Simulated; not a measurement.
Reactions of CH6AlNO, SMILES `C[NH][AlH][OH]`.

Gas-phase electronic energies from the program, PBE0-D4/def2-TZVP geometries. CBS: MP2 limit from def2 TZ/QZ plus the TZ coupled-cluster correction, frozen cores. This one scheme is used for every species. DFT in def2-TZVPP. Elements past krypton have def2 core potentials. For I, Se, Sn, Ti outer-core shells are correlated without core-valence functions, which leaves a few kJ/mol of doubt a bond. Scalar relativity is left out up to krypton. Each species was taken in one conformer, which may not be the lowest.

```
                                                                                     reaction  PBE-D4 (eV)  CCSD/CBS(def2) (eV)  CCSD(T)/CBS(def2) (eV)
`C[NH][AlH][OH]` + `[OH][Ti]([SH])([Cl])[Cl]` → `C[O][Ti]([SH])([Cl])[Cl]` + `[NH2][AlH][OH]`        -0.15                -0.15                   -0.17
                                              `C[NH][AlH][OH]` + HI → `[OH][AlH][I]` + CH₃NH₂        -0.71                -0.73                   -0.73
                                                `C[NH][AlH][OH]` + H₂ → `[OH][AlH2]` + CH₃NH₂         0.74                 0.73                    0.77
                                         `C[NH][AlH][OH]` + `CC` → `C[CH2][AlH][OH]` + CH₃NH₂         1.03                 1.11                    1.10
                                           `C[NH][AlH][OH]` + `BO` → `B[O][AlH][OH]` + CH₃NH₂        -0.43                -0.53                   -0.50
                  `C[NH][AlH][OH]` + `[NH2][SnH2][OH]` → `C[O][SnH2][NH2]` + `[NH2][AlH][OH]`         0.09                 0.07                    0.07
                           `C[NH][AlH][OH]` + `[SiH3][SeH]` → `[OH][AlH][SiH2][SeH]` + CH₃NH₂         0.66                 0.87                    0.85
                                          `C[NH][AlH][OH]` + CH₃SH → `C[S][AlH][OH]` + CH₃NH₂        -0.25                -0.19                   -0.20
```

Largest T1 diagnostic: 0.026, for `[OH][Ti]([SH])([Cl])[Cl]`, so its coupled-cluster energy is less sure.

Wall-clock times of runs on species here (2 to 11 atoms): PBE-D4/def2-TZVPP single point (19 runs), 0.1 to 4 s each on 2 to 4 threads, plus one NVIDIA H100 GPU for one of the runs; PBE0-D4/def2-TZVP vibrational analysis (18 runs), 0.15 s to 2.5 min each on 2 to 4 threads. They ran on various AMD EPYC, Arm Neoverse and Intel Xeon processors (where recorded). Some hosts and some GPUs were shared, so the times are rough. The program was a development build.
